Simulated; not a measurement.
Program: an electronic-structure code.

input.yaml

```yaml
crystal:
  periodic: [false, false, false]
  atoms:
    - { symbol: "N", position_ang: [0.718001, 0.932102, 1.564669] }
    - { symbol: C, position_ang: [-0.45503, 1.019482, 1.033274] }
    - { symbol: Si, position_ang: [-0.777902, -0.058845, -0.501585] }
    - { symbol: C, position_ang: [0.803923, -1.060492, -0.875186] }
    - { symbol: F, position_ang: [0.57051, -1.853479, -2.013847] }
    - { symbol: H, position_ang: [0.795398, 1.556605, 2.391485] }
    - { symbol: H, position_ang: [-1.255658, 1.683914, 1.430673] }
    - { symbol: H, position_ang: [-1.936721, -0.97954, -0.248632] }
    - { symbol: H, position_ang: [-1.138425, 0.809917, -1.671802] }
    - { symbol: H, position_ang: [1.665914, -0.393284, -1.064047] }
    - { symbol: H, position_ang: [1.075391, -1.71338, -0.024402] }
basis:
  gaussian: { orbitals: "6-31G*" }
hamiltonian:
  xc: pbe
  dispersion: d4
neb:
  order_check: false
  images: 7
  f_tol: 0.03
  max_iterations: 8
  initial_path: idpp
  final_atoms:
    - { symbol: "N", position: [0.66602946, 0.93061645, 1.60301634] }
    - { symbol: C, position: [-0.37777455, 1.140138, 0.87594479] }
    - { symbol: Si, position: [-0.84773475, -0.23125785, -0.36104644] }
    - { symbol: C, position: [0.74937146, -1.13443258, -0.89093803] }
    - { symbol: F, position: [1.46452471, -0.29178717, -1.76039609] }
    - { symbol: H, position: [0.82717529, 1.72579099, 2.25141321] }
    - { symbol: H, position: [-0.99923821, 2.0600716, 0.95397743] }
    - { symbol: H, position: [-1.79917453, -1.18511809, 0.31200185] }
    - { symbol: H, position: [-1.53386822, 0.36385994, -1.55574699] }
    - { symbol: H, position: [1.37306759, -1.34278915, -0.00146161] }
    - { symbol: H, position: [0.54302275, -2.09209214, -1.40616446] }
```

Run as:

```bash
$ dft run input.yaml --threads 1 --pin off --max-ram 2048MiB --backend cpu --events-out ev --progress --plain --runs-dir out
```

**Question.** What happens when this is run?

**Answer.** The input was rejected before any iteration.

```
Error: 11 input errors — fix all and re-run
  1. invalid value for `neb.final_atoms`: atom 0 takes position alone, and under basis.gaussian position_ang alone
  2. invalid value for `neb.final_atoms`: atom 1 takes position alone, and under basis.gaussian position_ang alone
  3. invalid value for `neb.final_atoms`: atom 2 takes position alone, and under basis.gaussian position_ang alone
  4. invalid value for `neb.final_atoms`: atom 3 takes position alone, and under basis.gaussian position_ang alone
  5. invalid value for `neb.final_atoms`: atom 4 takes position alone, and under basis.gaussian position_ang alone
  6. invalid value for `neb.final_atoms`: atom 5 takes position alone, and under basis.gaussian position_ang alone
  7. invalid value for `neb.final_atoms`: atom 6 takes position alone, and under basis.gaussian position_ang alone
  8. invalid value for `neb.final_atoms`: atom 7 takes position alone, and under basis.gaussian position_ang alone
  9. invalid value for `neb.final_atoms`: atom 8 takes position alone, and under basis.gaussian position_ang alone
 10. invalid value for `neb.final_atoms`: atom 9 takes position alone, and under basis.gaussian position_ang alone
 11. invalid value for `neb.final_atoms`: atom 10 takes position alone, and under basis.gaussian position_ang alone
```

Time and hardware: the PBE-D4/6-31G* path search behind this (11 atoms in its input) lasted 0.04 s of wall time on one thread of Intel Xeon at 2.7 GHz. The host was shared, and the program was a development build.
